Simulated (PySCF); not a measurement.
C₂H₂F₂, charge -1, doublet, at a GFN2-xTB geometry (a state made from the parent by changing its charge; the spin is typed, not shown lowest) (a gas-phase anion, which may not be bound at this level), with bond 4-2 at 1.4 times its length. Base run: CASSCF(5,6)/6-31G* run with PySCF.

Input for PySCF:
```python
from pyscf import gto, scf, mcscf
import numpy

mol = gto.Mole()
mol.atom = '''
    C     1.386014   -0.190232   -0.244704
    C     0.087406   -0.007333    0.357351
    F    -0.857850   -1.016434   -0.017975
    F    -0.815631    1.692433   -0.207041
    H     2.070851    0.635785   -0.062272
    H     1.827863   -1.163555   -0.039764
'''
mol.basis = '6-31g*'
mol.charge = -1
mol.spin = 1
mol.verbose = 4
mol.build()

mf = scf.ROHF(mol)
mf.kernel()
mc = mcscf.CASSCF(mf, 6, 5)
mc.fix_spin_(ss=0.75)
mc.kernel()
occ = numpy.linalg.eigvalsh(mc.fcisolver.make_rdm1(mc.ci, mc.ncas, mc.nelecas))[::-1]
ss = mc.fcisolver.spin_square(mc.ci, mc.ncas, mc.nelecas)[0]
print('natural occupations', occ.round(4), ' <S^2>', round(ss, 4))
```

Variants of this job, named by their change:

```tsv
change	ΔE vs base (mEh)	natural occupations	<S^2> of the state	core-seconds (rough)	outcome
base	0.000	1.96 1.92 1.01 0.09 0.01 0.01	0.75	10	converged
active space = 3 electrons, 4 orbitals	[?]	[?]	0.75	10	converged
fix_spin_ = off	0.000	1.96 1.92 1.01 0.09 0.01 0.01	0.75	10	converged
state_average = 2 states	5.965	-	-	10	converged
active space = 5 electrons, 7 orbitals	-5.135	1.96 1.92 1.01 0.08 0.01 0.01 0.00	0.75	7	converged
conv_tol = 1e-5	0.004	1.96 1.92 1.01 0.09 0.01 0.01	0.75	10	converged
active space = 9 electrons, 9 orbitals	[?]	[?]	0.75	10	converged
orbitals = fixed (CASCI); correction = SC-NEVPT2	[?]	[?]	0.75	2	converged
solver = newton	0.000	1.96 1.92 1.01 0.09 0.01 0.01	0.75	10	converged
active space = 9 electrons, 7 orbitals	-	-	-	-	not converged
active space = 9 electrons, 8 orbitals	-38.578	1.99 1.98 1.98 1.96 1.01 0.04 0.02 0.02	0.75	10	converged
```

Fill in the missing entries.


- active space = 3 electrons, 4 orbitals, ΔE vs base (mEh): 27.976
- active space = 3 electrons, 4 orbitals, natural occupations: 1.91 1.01 0.08 0.01
- active space = 9 electrons, 9 orbitals, ΔE vs base (mEh): -64.836
- active space = 9 electrons, 9 orbitals, natural occupations: 1.98 1.98 1.97 1.92 1.02 0.09 0.02 0.02 0.01
- orbitals = fixed (CASCI); correction = SC-NEVPT2, ΔE vs base (mEh): -558.4
- orbitals = fixed (CASCI); correction = SC-NEVPT2, natural occupations: 1.99 1.95 1.01 0.05 0.00 0.00

Active orbitals are taken around the Fermi level unless the row says otherwise; CASSCF can end in different local minima, and two programs can end on different orbitals. State-averaged rows give the lowest state.

Open shells are given as the SCF converged; they aren't shown to be the lowest states, and a large step between rows can be another state.

A gas-phase anion may not be bound at this level; its values then depend on the basis.
